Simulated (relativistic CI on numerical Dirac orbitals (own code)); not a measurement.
Line list: Electric-dipole lines, Bk XLIII

Computed by Dirac-Coulomb-Breit CI, orbitals from a KLI potential per configuration, model QED (radiative potential, 1s self-energy scaled to tabulated hydrogen-like ionisation energies), unscaled Slater integrals (own radial code, finite nucleus).

Configuration list (outside the closed core [Ar] 3d10): 4s2 4p6 4d10 4f9, 4s2 4p6 4d9 4f10, 4s2 4p6 4d10 4f8 5s, 4s2 4p6 4d8 4f11, 4s2 4p6 4d10 4f7 5s2, 4s2 4p6 4d10 4f8 5p, 4s2 4p5 4d10 4f10, 4s2 4p6 4d10 4f8 5d, 4s 4p6 4d10 4f10, 4p6 4d10 4f11, 4s 4p5 4d10 4f11. Levels of other configurations are missing.

```csv
λ vac (Å),Lower,Upper,A (s⁻¹),gf,Branching (%)
32.890,4s2 4p6 4d10 4f9 4I°_15/2 [1],4s2 4p6 4d9 4f10 4K_17/2 [390],1.17e+11,3.40e-01,90.5
33.097,4s2 4p6 4d10 4f9 4I°_15/2 [1],4s2 4p6 4d9 4f10 4K_17/2 [368],7.94e+11,2.35e+00,98.6
33.242,4s2 4p6 4d10 4f9 4I°_15/2 [1],4s2 4p6 4d9 4f10 4I_15/2 [357],1.52e+10,4.02e-02,54.2
33.272,4s2 4p6 4d10 4f9 4F°_9/2 [2],4s2 4p6 4d9 4f10 4F_9/2 [386],8.57e+09,1.42e-02,18.4
33.278,4s2 4p6 4d10 4f9 4F°_9/2 [2],4s2 4p6 4d10 4f8 5s 4F_9/2 [384],3.81e+09,6.33e-03,20.8
33.364,4s2 4p6 4d10 4f9 4I°_15/2 [1],4s2 4p6 4d9 4f10 4H_13/2 [347],2.39e+09,5.59e-03,2.2
33.373,4s2 4p6 4d10 4f9 4I°_15/2 [1],4s2 4p6 4d10 4f8 5s 4K_17/2 [346],2.74e+09,8.23e-03,98.8
33.399,4s2 4p6 4d10 4f9 4G°_11/2 [3],4s2 4p6 4d9 4f10 4F_9/2 [386],7.12e+09,1.19e-02,15.3
33.405,4s2 4p6 4d10 4f9 4G°_11/2 [3],4s2 4p6 4d10 4f8 5s 4F_9/2 [384],2.73e+09,4.56e-03,14.9
33.472,4s2 4p6 4d10 4f9 2P°_3/2 [4],4s2 4p6 4d9 4f10 2D_3/2 [397],1.95e+10,1.31e-02,17.6
33.532,4s2 4p6 4d10 4f9 4F°_9/2 [2],4s2 4p6 4d9 4f10 4G_11/2 [362],6.02e+10,1.22e-01,75.1
33.539,4s2 4p6 4d10 4f9 4F°_9/2 [2],4s2 4p6 4d10 4f8 5s 2I_11/2 [361],1.59e+10,3.23e-02,73.5
33.557,4s2 4p6 4d10 4f9 2P°_3/2 [4],4s2 4p6 4d9 4f10 2D_5/2 [389],2.50e+10,2.53e-02,29.0
33.625,4s2 4p6 4d10 4f9 4F°_9/2 [2],4s2 4p6 4d9 4f10 2F_7/2 [354],1.63e+09,2.22e-03,6.8
33.661,4s2 4p6 4d10 4f9 4G°_11/2 [3],4s2 4p6 4d9 4f10 4G_11/2 [362],7.44e+09,1.52e-02,9.3
33.668,4s2 4p6 4d10 4f9 4G°_11/2 [3],4s2 4p6 4d10 4f8 5s 2I_11/2 [361],2.25e+09,4.58e-03,10.4
33.824,4s2 4p6 4d10 4f9 4G°_11/2 [3],4s2 4p6 4d10 4f8 5s 2I_13/2 [349],5.78e+09,1.39e-02,82.3
33.851,4s2 4p6 4d10 4f9 4G°_11/2 [3],4s2 4p6 4d9 4f10 4H_13/2 [347],8.97e+10,2.16e-01,82.3
33.910,4s2 4p6 4d10 4f9 2D°_5/2 [5],4s2 4p6 4d9 4f10 2D_3/2 [397],6.97e+10,4.81e-02,63.0
33.966,4s2 4p6 4d10 4f9 4G°_11/2 [3],4s2 4p6 4d10 4f8 5s 4H_13/2 [335],8.92e+08,2.16e-03,86.7
33.997,4s2 4p6 4d10 4f9 2D°_5/2 [5],4s2 4p6 4d9 4f10 2D_5/2 [389],3.75e+10,3.90e-02,43.5
34.155,4s2 4p6 4d10 4f9 2F°_7/2 [6],4s2 4p6 4d9 4f10 4F_9/2 [386],1.49e+10,2.60e-02,31.9
34.162,4s2 4p6 4d10 4f9 2F°_7/2 [6],4s2 4p6 4d10 4f8 5s 4F_9/2 [384],6.04e+09,1.06e-02,33.0
34.391,4s2 4p6 4d10 4f9 2D°_5/2 [5],4s2 4p6 4d9 4f10 2F_7/2 [354],1.61e+09,2.28e-03,6.7
34.614,4s2 4p6 4d10 4f9 6H°_15/2 [8],4s2 4p6 4d9 4f10 4K_17/2 [368],6.22e+09,2.01e-02,0.8
34.675,4s2 4p6 4d10 4f9 4D°_1/2 [13],4s2 4p6 4d9 4f10 2D_3/2 [397],4.79e+09,3.45e-03,4.3
34.719,4s2 4p6 4d10 4f9 6H°_13/2 [7],4s2 4p6 4d9 4f10 4H_13/2 [347],2.32e+09,5.88e-03,2.1
34.958,4s2 4p6 4d10 4f9 4F°_7/2 [10],4s2 4p6 4d9 4f10 2F_7/2 [354],2.54e+09,3.72e-03,10.6
34.985,4s2 4p6 4d10 4f9 6F°_9/2 [11],4s2 4p6 4d9 4f10 2F_7/2 [354],2.68e+09,3.94e-03,11.2
34.990,4s2 4p6 4d10 4f9 6F°_11/2 [9],4s2 4p6 4d9 4f10 4H_13/2 [347],1.88e+09,4.83e-03,1.7
35.232,4s2 4p6 4d10 4f9 4D°_5/2 [14],4s2 4p6 4d9 4f10 2F_7/2 [354],4.30e+09,6.40e-03,18.0
35.352,4s2 4p6 4d10 4f9 6P°_7/2 [23],4s2 4p6 4d9 4f10 4F_9/2 [386],5.55e+09,1.04e-02,11.9
35.396,4s2 4p6 4d10 4f9 2H°_9/2 [24],4s2 4p6 4d9 4f10 4F_9/2 [386],2.69e+09,5.05e-03,5.8
35.446,4s2 4p6 4d10 4f9 4F°_3/2 [25],4s2 4p6 4d9 4f10 2D_5/2 [389],7.66e+09,8.66e-03,8.9
35.449,4s2 4p6 4d10 4f9 4H°_13/2 [17],4s2 4p6 4d9 4f10 4I_15/2 [357],4.37e+09,1.32e-02,15.6
35.450,4s2 4p6 4d10 4f9 2H°_9/2 [20],4s2 4p6 4d9 4f10 4G_11/2 [362],3.19e+09,7.22e-03,4.0
35.640,4s2 4p6 4d10 4f9 2I°_11/2 [18],4s2 4p6 4d9 4f10 4H_13/2 [347],5.88e+09,1.57e-02,5.4
35.680,4s2 4p6 4d10 4f9 4K°_17/2 [12],4s2 4p6 4d9 4f10 6K_19/2 [314],1.21e+10,4.61e-02,70.6
35.701,4s2 4p6 4d10 4f9 2K°_15/2 [22],4s2 4p6 4d9 4f10 4I_15/2 [357],3.93e+09,1.20e-02,14.0
35.769,4s2 4p6 4d10 4f9 4M°_21/2 [15],4s2 4p6 4d9 4f10 6K_19/2 [314],1.15e+09,4.42e-03,6.7
35.792,4s2 4p6 4d10 4f9 4L°_19/2 [16],4s2 4p6 4d9 4f10 6K_19/2 [314],9.03e+08,3.47e-03,5.3
35.903,4s2 4p6 4d10 4f9 2L°_17/2 [31],4s2 4p6 4d9 4f10 4K_17/2 [390],3.12e+09,1.08e-02,2.4
36.158,4s2 4p6 4d10 4f9 4M°_21/2 [15],4s2 4p6 4d9 4f10 6L_21/2 [281],3.76e+09,1.62e-02,37.3
36.182,4s2 4p6 4d10 4f9 4L°_19/2 [16],4s2 4p6 4d9 4f10 6L_21/2 [281],5.71e+09,2.46e-02,56.6
36.334,4s2 4p6 4d10 4f9 2K°_15/2 [42],4s2 4p6 4d9 4f10 4K_17/2 [390],5.97e+09,2.13e-02,4.6
```

Terms are leading LS components. Brackets give the number of a level in order of energy, since labels repeat. The list gives strong lines, with weight on those to low levels, without lines whose two gauges differ by over a factor of 2.5, among the lowest 400 of 9462 levels, so that lines to higher ones, which can be the strongest, are missing. Levels whose partners in the same complex of configurations lie outside the list can be far off, and so can their lines. Rates are taken at the computed energies, electric ones in the length gauge.

At this charge energies of transitions that change n are usually good to better than 1 %, and those within a shell (Δn = 0) to a few per cent.

LS names give the leading component of a level, which can be under half, so a name can repeat, a term be missing and a line seem to break the LS rules.

Run time: the calculation behind this took 14 s of wall time on one thread (processor not recorded).
